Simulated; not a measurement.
The numbers below are computed, except where a source is named.
Po XXVI, configuration [Kr] 4d10 4f13. Level of theory: scalar-relativistic Kohn-Sham, LDA (Slater exchange, VWN5 correlation), spin-polarised, spherical densities, finite nucleus; open shells are filled with parallel spins first (spin-orbit coupling, left out, can overturn this in heavy ions); Fermi nuclear charge, rms radius 5.5628 fm (a radial shooting solver on a logarithmic mesh with Libxc functionals).

Unscreened Slater integrals over Kohn-Sham orbitals (cm^-1). They are taken over the spin-up orbitals.

F0(4f,4f): 496360
F2(4f,4f): 256190
F4(4f,4f): 165450
F6(4f,4f): 120470
F0(4f,4d): 489330
F2(4f,4d): 244450
F4(4f,4d): 158720
G1(4f,4d): 270290
G3(4f,4d): 179170
G5(4f,4d): 129470
F0(4f,4p): 497690
F2(4f,4p): 252290
G2(4f,4p): 213050
G4(4f,4p): 151980
F0(4d,4d): 488830
F2(4d,4d): 249700
F4(4d,4d): 168580
F0(4d,4p): 496470
F2(4d,4p): 255440
G1(4d,4p): 321980
G3(4d,4p): 203820
F0(4p,4p): 505390
F2(4p,4p): 264280

Derived for the open shells (J is the average intra-shell exchange parameter used in DFT+U). 4f: F4/F2 = 0.646, F6/F2 = 0.470, J = (286 F2 + 195 F4 + 250 F6)/6435 = 21080 cm^-1.

Timing: the calculation behind this needed 0.19 s of wall time on one thread (processor not recorded).
